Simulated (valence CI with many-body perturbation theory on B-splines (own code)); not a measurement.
# Rf⁷³⁺: what the settings do

Computed by configuration interaction combined with many-body perturbation theory (CI+MBPT): three valence electrons over a frozen Dirac-Fock core [Ar] 3d10, radial functions for each j: 6 s, 6 p, 5 d, 3 f, 1 g, with the one-electron correlation potential Σ1 (screened to all orders), the two-electron term Σ2, the three-electron term Σ3, Breit, model QED; selected single and double excitations, second order for the rest, scaled by the run's own slope (own B-spline code, finite nucleus).

No measured spectrum was set against this ion. As an estimate, large intervals hold to a few tenths of a per cent, small ones and those within an open d or f shell to about a per cent.

The reference run has the lowest level (4s^2 4p1/2) J=1/2 and an ionisation energy of 6204.75 eV. Its largest variational space holds 3147 state functions.

Levels are named by their leading jj configuration (3d3/2^4 stands for four electrons in 3d with j = 3/2), which in mixed levels can hold well under half, so a name can repeat and another be missing. Letters in brackets count levels of one name in rising energy.

Changed runs:
A. Breit term on → off
B. scale of Σ2 1 → 0.5; highest l in the core sums 6 → 7
C. screening of Σ1 on → off; cutoff of virtual states (hartree) 21632 → 38520
D. logarithmic knot step 0.27 → 0.8 (bad on purpose)

Excitation energies of the reference run in cm⁻¹, and shifts in cm⁻¹:

```csv
Level,Reference,A,B,C,D
(4s 4p1/2^2) J=1/2,1501980,-37677,+322,-84,-1323
(4s^2 4p3/2) J=3/2,5042580,+54048,-1231,+287,+500
(4s 4p1/2 4p3/2) J=3/2 [a],6352050,+17205,-3557,+203,-804
(4s 4p1/2 4p3/2) J=5/2,6469660,+19693,-2025,+203,-805
(4s 4p1/2 4p3/2) J=3/2 [b],6616390,+19688,+320,+203,-757
(4s 4p1/2 4p3/2) J=1/2,6639930,+17263,+2070,+204,-819
(4s^2 4d3/2) J=3/2,7268360,+56500,+3300,+194,+514
(4p1/2^2 4p3/2) J=3/2,8109440,-17375,+1156,+121,-2051
(4s^2 4d5/2) J=5/2,8210630,+72954,+2202,+285,+611
(4s 4p1/2 4d3/2) J=3/2 [a],8463400,+20084,-2520,+108,-756
(4s 4p1/2 4d3/2) J=5/2,8577370,+22840,-1306,+109,-735
(4s 4p1/2 4d3/2) J=1/2,8747750,+20191,+2919,+109,-734
Ionisation energy (eV),6204.75,+12.47,-0.15,+0.10,+0.05
```

Time and hardware: 5 timed runs behind this needed 25 to 37 s of wall time each (median 36 s), on one thread of Arm Neoverse N1. The hosts were shared with other jobs, which can slow a run.
